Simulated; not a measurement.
Minus the highest occupied eigenvalue as an estimate of the ionisation energy, Sb40+ to Sb50+. The LB94 potential has the -1/r tail that LDA and GGA lack but no energy functional. Method: Dirac Kohn-Sham, LB94 model potential, spin-unpolarised, spherical densities, finite nucleus; open shells fill j = l - 1/2 first; Fermi nuclear charge, rms radius 4.6802 fm; computed with a radial shooting solver on a logarithmic mesh with Libxc functionals.

| species | configuration | HOMO | -e(HOMO) (eV) | <r> (bohr) | IE, NIST (eV) | kind |
|---|---|---|---|---|---|---|
| Sb40+ | [Ne] 3s1 | 3s1/2 | 2909.6 | 0.288 | 2900.0 | semi-emp. |
| Sb41+ | [Ne] | 2p3/2 | 6685.5 | 0.106 | 6714 | theory |
| Sb42+ | [He] 2s2 2p5 | 2p3/2 | 6906.1 | 0.105 | 6929 | theory |
| Sb43+ | [He] 2s2 2p4 | 2p3/2 | 7129.1 | 0.104 | 7167 | theory |
| Sb44+ | [He] 2s2 2p3 | 2p3/2 | 7354.2 | 0.103 | 7390 | theory |
| Sb45+ | [He] 2s2 2p2 | 2p1/2 | 7868.4 | 0.0975 | 7887 | theory |
| Sb46+ | [He] 2s2 2p1 | 2p1/2 | 8107.7 | 0.0966 | 8140 | theory |
| Sb47+ | [He] 2s2 | 2s1/2 | 8458.2 | 0.115 | 8455 | theory |
| Sb48+ | [He] 2s1 | 2s1/2 | 8657.1 | 0.114 | 8669.5 | theory |
| Sb49+ | [He] | 1s1/2 | 35678 | 0.0282 | 35710.0 | theory |
| Sb50+ | 1s1 | 1s1/2 | 36477 | 0.0281 | 36668.2 | theory |

Reference values: NIST Atomic Spectra Database (exp. = measured, semi-emp. = semi-empirical, theory = theoretical value adopted there). Spin polarisation and multiplet splitting are left out.

Beside tabulated values, note that spin-unpolarised runs miss the spin-polarisation part of the exchange energy of open shells.

Time and hardware: 11 timed runs behind this needed 0.01 to 0.04 s of wall time each (median 0.04 s), on one thread (processor not recorded).
